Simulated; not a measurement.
Results of a calculation; reference values are marked as such.
Isoelectronic series with 8 electrons, each ion in its NIST ground configuration. Level of theory: scalar-relativistic Kohn-Sham, r2SCAN, spin-polarised, spherical densities, finite nucleus; open shells are filled with parallel spins first (spin-orbit coupling, left out, can overturn this in heavy ions); meta-GGA in the generalised Kohn-Sham scheme; Fermi nuclear charge, rms radius of each element as measured or else 0.836 A^(1/3) + 0.57 fm (a radial shooting solver on a logarithmic mesh with Libxc functionals). Total energies (hartree) and orbital eigenvalues (hartree):

Th82+: configuration [He] 2s2 2p4; E (hartree) -15342.0113; 2p down -942.7926; 2p up -946.6188; 2s down -1062.649
Pa83+: configuration [He] 2s2 2p4; E (hartree) -15740.3748; 2p down -966.5721; 2p up -970.4474; 2s down -1092.664
U84+: configuration [He] 2s2 2p4; E (hartree) -16145.1362; 2p down -990.6970; 2p up -994.6217; 2s down -1123.264
Np85+: configuration [He] 2s2 2p4; E (hartree) -16558.5431; 2p down -1015.166; 2p up -1019.141; 2s down -1154.619
Pu86+: configuration [He] 2s2 2p4; E (hartree) -16978.3858; 2p down -1039.987; 2p up -1044.011; 2s down -1186.574
Am87+: configuration [He] 2s2 2p4; E (hartree) -17406.7254; 2p down -1065.157; 2p up -1069.231; 2s down -1219.287
Cm88+: configuration [He] 2s2 2p4; E (hartree) -17843.6987; 2p down -1090.681; 2p up -1094.805; 2s down -1252.778
Bk89+: configuration [He] 2s2 2p4; E (hartree) -18288.3992; 2p down -1116.562; 2p up -1120.736; 2s down -1286.985
Cf90+: configuration [He] 2s2 2p4; E (hartree) -18741.3199; 2p down -1142.802; 2p up -1147.027; 2s down -1321.954
Es91+: configuration [He] 2s2 2p4; E (hartree) -19203.0099; 2p down -1169.404; 2p up -1173.680; 2s down -1357.735
Fm92+: configuration [He] 2s2 2p4; E (hartree) -19673.2984; 2p down -1196.371; 2p up -1200.698; 2s down -1394.323
Md93+: configuration [He] 2s2 2p4; E (hartree) -20152.8859; 2p down -1223.706; 2p up -1228.083; 2s down -1431.783
No94+: configuration [He] 2s2 2p4; E (hartree) -20641.7889; 2p down -1251.410; 2p up -1255.840; 2s down -1470.124
Lr95+: configuration [He] 2s2 2p4; E (hartree) -21139.7764; 2p down -1279.489; 2p up -1283.970; 2s down -1509.339
Rf96+: configuration [He] 2s2 2p4; E (hartree) -21648.0355; 2p down -1307.943; 2p up -1312.476; 2s down -1549.532
Db97+: configuration [He] 2s2 2p4; E (hartree) -22166.4052; 2p down -1336.776; 2p up -1341.362; 2s down -1590.702

Timing: 16 timed runs behind this needed 0.08 s of wall time each, on one thread (processor not recorded).
